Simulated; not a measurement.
`F[CH](F)[AlH][SiH3]` + `NBO` → `NBO[SiH3]` + `F[CH](F)[AlH2]`  (cleavage of the Si–Al bond)

Isolated molecules relaxed with PBE0-D4/def2-TZVP; ΔE leaves out vibrations. CBS: MP2 limit from def2 TZ/QZ plus the TZ coupled-cluster correction, frozen cores. This one scheme is used for every species. One conformer a species, not always the lowest. Close contacts that the SMILES don't draw, and that count in the energies: Al···F 1.99 Å in `F[CH](F)[AlH][SiH3]`; Al···F 1.96 Å in `F[CH](F)[AlH2]`.

```csv
species,HF/CBS(def2) energy (Eh)
`F[CH](F)[AlH][SiH3]`,-770.62111
`NBO`,-156.50252
`NBO[SiH3]`,-446.66297
`F[CH](F)[AlH2]`,-480.50289
```

Q: Work out ΔE.

A: ΔE = (-446.66297) + (-480.50289) − (-770.62111) − (-156.50252) = -0.04223 Eh = -110.9 kJ/mol. CCSD(T)/CBS gives -82.8 kJ/mol.

Largest T1 diagnostic among the species: 0.014.

From PBE to PBE0 (25 % exact exchange), in def2-TZVPP and without D4, ΔE moves by −7.8 kJ/mol. In def2-TZVPP, CCSD(T) changes the Hartree–Fock value by +26.4 kJ/mol (the triples alone add +3.0 kJ/mol) and MP2 changes it by +17.2 kJ/mol.

Wall times of runs on species here (7 to 10 atoms): PBE0-D4/def2-TZVPP single point (4 runs), 1.8 to 2.3 s each on 2 to 4 threads; PBE0-D4/def2-TZVP vibrational analysis (3 runs), 60 to 96 s each on 2 threads. They ran on AMD EPYC 7B13 or AMD EPYC 7R13 (where recorded). Some hosts were shared, and the program was a development build.
